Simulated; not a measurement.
Species: Mg. Configuration: [Ne] 3s2. Calculated with a radial shooting solver on a logarithmic mesh with Libxc functionals: Dirac Kohn-Sham, PBE, spin-unpolarised, spherical densities, finite nucleus; Fermi nuclear charge, rms radius 3.057 fm.

Unscreened Slater integrals over Kohn-Sham orbitals (eV). Large and small components are both included.

integral,value
"F0(3s1/2,3s1/2)",7.8247
"F0(3s1/2,2p3/2)",10.515
"G1(3s1/2,2p3/2)",0.55378
"F0(3s1/2,2p1/2)",10.517
"G1(3s1/2,2p1/2)",0.55243
"F0(3s1/2,2s1/2)",10.501
"G0(3s1/2,2s1/2)",0.42741
"F0(2p3/2,2p3/2)",36.525
"F2(2p3/2,2p3/2)",16.482
"F0(2p3/2,2p1/2)",36.587
"G2(2p3/2,2p1/2)",16.495
"F0(2p3/2,2s1/2)",35.825
"G1(2p3/2,2s1/2)",21.516
"F0(2p1/2,2p1/2)",36.649
"F0(2p1/2,2s1/2)",35.880
"G1(2p1/2,2s1/2)",21.528
"F0(2s1/2,2s1/2)",35.498

Timing: the run behind this took 0.08 s (wall time) on one thread of Arm Neoverse N1. The host was shared, so the time is rough.
